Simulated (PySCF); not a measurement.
Gas-phase reaction: BrF + CF2 ⇌ CF3Br

Method: PySCF energies plus ideal-gas RRHO corrections (1 bar). † marks an energy on the PBE0/def2-TZVP geometry and frequencies; other levels use their own. MP2 freezes the core. All species are closed-shell singlets. Br: all electrons, no relativistic terms. MP2 isn't extrapolated to the basis-set limit.

PBE0/def2-TZVP gives ΔH°(298 K) = -422 kJ.

Problem. What do PBE0/def2-SVP†, HF/def2-TZVP†, MP2/def2-TZVPP† give?

Solution. PBE0/def2-SVP†: -461 kJ; HF/def2-TZVP†: -385 kJ; MP2/def2-TZVPP†: -431 kJ. For scale, ΔH°(298 K) is -422 kJ at this level, -399 kJ at ωB97M-V/def2-TZVP†, and runs from -472 to -354 kJ over the 20 levels computed († marks an energy on the PBE0/def2-TZVP geometry).
